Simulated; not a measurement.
Values are calculated unless marked as measured or tabulated.
Correlation energies from several functionals, in hartree. Species: Am84+ [Ne] 3s1; Ne [Ne]. Level of theory: non-relativistic Kohn-Sham, exchange-only B88, spin-polarised, spherical densities, point nucleus (a radial shooting solver on a logarithmic mesh with Libxc functionals). Every spin shell is full or empty, so the densities are truly spherical. Functionals are evaluated on that one density, not self-consistently.

functional     Am84+        Ne
PW92         -1.5863  -0.73962
VWN5         -1.5896  -0.74318
PBEsol      -0.56739  -0.40747
LYP         -0.57058  -0.38280
AM05         -1.4379  -0.66456
OP (B88)    -0.54567  -0.37680
TPSS        -0.47111  -0.34937
SCAN        -0.47940  -0.34378
B95         -0.85486  -0.38706

Run times: of two timed runs behind this, the shorter took 0.14 s of wall time and the longer 0.16 s, on one thread (processor not recorded).
